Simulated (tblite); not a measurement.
All values are computed: GFN2-xTB (tblite) harmonic vibrations without scaling, gas phase. Against measured fundamentals such values can be off by several per cent, at times by over 20. Modes of hydrogen on phosphorus and silicon can be 10 to 20 % off. One conformer each. Thermal functions are those of the rigid rotor and harmonic oscillator, without mixing of conformers.

Question: Order these by their zero-point energy, highest first (kJ/mol).
A. `Cc1pcc(pc1C#N)C`
B. `N[SiH]1OC[SiH2]O[SiH2]CO1`
C. `PP(=S)(C1CC1)C1CC1`
D. `C[S@+]1CCC[C@@H]1CC#N`
E. `N[PH2+]c1cccc(F)c1`
F. `C[S@@](=O)C1=CN=CN=C1`

Answer: D (461.2), C (425.6), B (353.1), E (323.4), A (312.1), F (275.9).

```json
{"SMILES": "C[S@+]1CCC[C@@H]1CC#N", "atoms": "21", "mass (u)": "142.07", "symmetry number": "1", "modes under 300 cm⁻¹": "7", "ZPE (kJ/mol)": "461.2", "S translation (J/(mol K))": "170.7", "S rotation": "122.0", "S vibration": "112.0", "S": "404.7", "Cp": "164.9"}
{"SMILES": "PP(=S)(C1CC1)C1CC1", "atoms": "21", "mass (u)": "178.01", "symmetry number": "1", "modes under 300 cm⁻¹": "10", "ZPE (kJ/mol)": "425.6", "S translation (J/(mol K))": "173.5", "S rotation": "127.4", "S vibration": "154.1", "S": "454.9", "Cp": "184.4"}
{"SMILES": "N[SiH]1OC[SiH2]O[SiH2]CO1", "atoms": "20", "mass (u)": "181.00", "symmetry number": "1", "modes under 300 cm⁻¹": "12", "ZPE (kJ/mol)": "353.1", "S translation (J/(mol K))": "173.7", "S rotation": "127.9", "S vibration": "179.1", "S": "480.8", "Cp": "212.4"}
{"SMILES": "N[PH2+]c1cccc(F)c1", "atoms": "17", "mass (u)": "144.04", "symmetry number": "1", "modes under 300 cm⁻¹": "5", "ZPE (kJ/mol)": "323.4", "S translation (J/(mol K))": "170.8", "S rotation": "124.3", "S vibration": "99.4", "S": "394.5", "Cp": "155.7"}
{"SMILES": "Cc1cpc(C)c(C#N)p1", "atoms": "17", "mass (u)": "167.01", "symmetry number": "1", "modes under 300 cm⁻¹": "9", "ZPE (kJ/mol)": "312.1", "S translation (J/(mol K))": "172.7", "S rotation": "127.5", "S vibration": "136.3", "S": "436.5", "Cp": "171.2"}
{"SMILES": "C[S@@](=O)c1cncnc1", "atoms": "15", "mass (u)": "142.02", "symmetry number": "1", "modes under 300 cm⁻¹": "6", "ZPE (kJ/mol)": "275.9", "S translation (J/(mol K))": "170.7", "S rotation": "122.0", "S vibration": "99.0", "S": "391.7", "Cp": "140.8"}
```

Entropies and Cp are for 298.15 K and 1 bar.

Cost: 6 timed runs behind this (GFN2-xTB harmonic vibrations; inputs of 15 to 21 atoms) needed 0.4 to 1.9 s of wall time each (median 1.1 s), on one thread of various Arm Neoverse and Intel Xeon processors. The hosts were shared with other jobs.
